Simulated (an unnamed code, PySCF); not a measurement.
Energy difference R1 → P1 + P2, each structure at its B3LYP-D3(BJ)/def2-TZVP stationary point, reached from a drawn start (curvature not checked).
P1, CrH2O2 (SMILES [OH][Cr][OH]) (charge 0, multiplicity 5):
```xyz
5

Cr    -0.00036    -0.29562    -0.47470
O      1.73388    -0.12578     0.01448
H      2.19158    -0.56031     0.73931
O     -1.73443     0.06915    -0.10635
H     -2.19066     0.91246    -0.17275
```
R1, CrH3O3 (SMILES [OH][Cr]([OH])[OH]) (charge 0, multiplicity 4):
```xyz
7

Cr     0.0264    -0.0176    -0.1506
O      1.7661    -0.3851    -0.0463
H      2.2201    -0.4876     0.7977
O     -0.5415     1.6476     0.1479
H     -0.6421     2.2709    -0.5810
O     -1.1619    -1.3123    -0.4412
H     -1.6670    -1.7159     0.2736
```
P2: OH (SMILES [OH]), charge 0, multiplicity 2.

P less R. No zero-point or thermal terms; open shells are unrestricted; no spin–orbit coupling. One arrangement of each flexible species, with no search for the lowest. The spin states of the d-block species are the ones drawn and need not be the lowest.

Cores are frozen in the correlated methods. CBS: X⁻³ extrapolation of the correlation energy, Hartree–Fock from the larger set.

Codes used: unnamed code; PySCF for the D3/D4 terms. No computed number here is a measurement.

PBE/def2-TZVPP gives 414.6 kJ/mol for the reaction energy.

### Question
How do the other levels lie against it? Give each less PBE: PBE-D3(BJ)/def2-TZVPP, r2SCAN/def2-TZVPP, PBE0/def2-TZVPP, wB97M-V/def2-TZVPP, B2PLYP/def2-TZVPP, MP2/CBS(def2-TZVPP, def2-QZVPP), MP2/CBS(def2-TZVPP, def2-QZVPP) + ΔCCSD(T)/def2-TZVPP.

### Answer
PBE-D3(BJ)/def2-TZVPP 3.8; r2SCAN/def2-TZVPP -33.0; PBE0/def2-TZVPP -57.3; wB97M-V/def2-TZVPP -53.0; B2PLYP/def2-TZVPP -47.2; MP2/CBS(def2-TZVPP, def2-QZVPP) -52.1; MP2/CBS(def2-TZVPP, def2-QZVPP) + ΔCCSD(T)/def2-TZVPP -59.3 kJ/mol. 1 of 7 lie above PBE; the widest gap is to MP2/CBS(def2-TZVPP, def2-QZVPP) + ΔCCSD(T)/def2-TZVPP.
